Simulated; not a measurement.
Bh+, 106 electrons, occupied as [Rn] 5f14 6d4 7s2. All-electron calculation, scalar-relativistic Kohn-Sham, LDA (Slater exchange, VWN5 correlation), spin-unpolarised, spherical densities, finite nucleus; Fermi nuclear charge, rms radius 5.97 fm (estimated from 0.836 A^(1/3) + 0.57 fm). Program: a radial shooting solver on a logarithmic mesh with Libxc functionals.

Local quantities along the radius. ELF = 1/(1 + alpha^2) is the electron localisation function; alpha = (tau - tau_W)/tau_unif compares the Pauli kinetic energy density with that of the uniform gas. tau is taken from the large components.

```
   r/bohr * ELF (the largest magnitude, 1, reaches the edge; | marks zero)
0.0005641 |                                                      *
 0.000815 |                                                      *
 0.001178 |                                                      *
 0.001701 |                                                      *
 0.002439 |                                                      *
 0.003524 |                                                      *
 0.005091 |                                                     *
 0.007356 |                                               *
  0.01063 |                            *
  0.01536 |                 *
  0.02219 |                              *
  0.03206 |                                        *
  0.04595 |                             *
  0.06639 |                    *
  0.09592 |                                     *
   0.1386 |                       *
   0.2002 |                            *
   0.2893 |                                   *
    0.418 |                *
   0.6039 |                                  *
   0.8657 |                         *
    1.251 |                          *
    1.807 |                   *
    2.611 |                    *
    3.772 |                *
    5.451 | *
    7.875 *
```

On this mesh the ELF has minima near r = 0.015, 0.055, 0.17, 0.42, 2.2 bohr, which separate the shells, and maxima near 0.032 (0.75), 0.096 (0.69), 0.24 (0.70), 0.60 (0.64), 1.3 (0.50), 3.1 (0.40).

Self-consistent cycle (total energy in hartree, residual of the potential): 1: -41450.18224, 2e+01; 2: -41461.99127, 1e+01; 3: -41461.12852, 2e+00; 4: -41459.95684, 2e-01; 5: -41459.96152, 2e-01; 6: -41459.95640, 5e-03; 7: -41459.95768, 7e-04; 8: -41459.95768, 9e-04; 9: -41459.95770, 4e-04; 10: -41459.95770, 9e-05; 11: -41459.95770, 2e-05; 12: -41459.95770, 5e-07; 13: -41459.95770, 2e-08.

Run time: the run behind this needed 0.26 s on one thread of Arm Neoverse N1. The host was shared with other jobs, which can slow a run.
